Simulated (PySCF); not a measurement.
Br$_{2}$Hg, singlet, geometry from GFN2-xTB (such geometries of metal compounds can be far from the true shape) (core potentials on Br, Hg).

Input for PySCF:
```python
from pyscf import gto, scf, dft

mol = gto.M(
    atom='''
Hg    0.000000    0.000000    0.000000
Br    0.000000    0.000000    2.423225
Br   -0.000000   -0.000000   -2.423225
''',
    basis='lanl2dz',
    ecp={'Br': 'lanl2dz', 'Hg': 'lanl2dz'},
    charge=0,
    spin=0,
    verbose=4,
)

mf = dft.RKS(mol)
mf.xc = 'm062x'
mf = mf.density_fit(auxbasis='def2-universal-jkfit')
mf.kernel()
```

### Question
What is the computed nuclear repulsion energy (DF-M062X/LANL2DZ (PySCF))?

### Answer
42.0376 Eh

### Question
Give the HOMO-LUMO gap at the level DF-M062X/LANL2DZ.

### Answer
7.62 eV

### Question
Predict the HOMO energy from DF-M062X/LANL2DZ.

### Answer
-9.42 eV
